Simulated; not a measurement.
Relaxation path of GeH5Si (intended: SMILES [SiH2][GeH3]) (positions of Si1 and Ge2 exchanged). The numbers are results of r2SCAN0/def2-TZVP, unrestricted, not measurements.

Starting geometry, bonded after the exchange as SMILES [SiH3][GeH2]:
```xyz
7

Si    -0.9016     0.0783     0.0515
Ge     1.3860    -0.1425     0.3501
H      2.1642     0.9747    -0.1870
H      1.9492    -1.3751    -0.2014
H     -1.7081    -0.2934     1.2663
H     -1.3433     1.4847    -0.2367
H     -1.5463    -0.7266    -1.0430
```
Charge 0, spin multiplicity 2.

Energy above the end point at the optimiser's evaluations (trial steps that it rejected included):

```csv
evaluation,kcal/mol
1,4.70
2,0.96
3,0.45
4,0.42
5,0.26
6,0.24
7,0.12
8,0.19
9,0.06
10,0.04
11,0.02
12,0.00
13,0.00
14,0.00
15,0.00
```

Distances along the way (Å):

| evaluation | Si1–H3 | Si1–H4 | Ge2–H5 | Ge2–H6 |
|---|---|---|---|---|
| 1 | 3.20 | 3.21 | 3.23 | 3.23 |
| 3 | 3.32 | 3.33 | 3.20 | 3.17 |
| 6 | 3.30 | 3.31 | 3.18 | 3.16 |
| 9 | 3.31 | 3.32 | 3.18 | 3.17 |
| 12 | 3.31 | 3.32 | 3.17 | 3.16 |
| 15 | 3.31 | 3.31 | 3.16 | 3.16 |

Outcome: it keeps the bonding that the shown geometry already has, SMILES [SiH3][GeH2], which is not the intended one; minimum (Cs). The intended structure (SMILES [SiH2][GeH3]) lies 6.01 kcal/mol higher at this level. <S²> = 0.76.
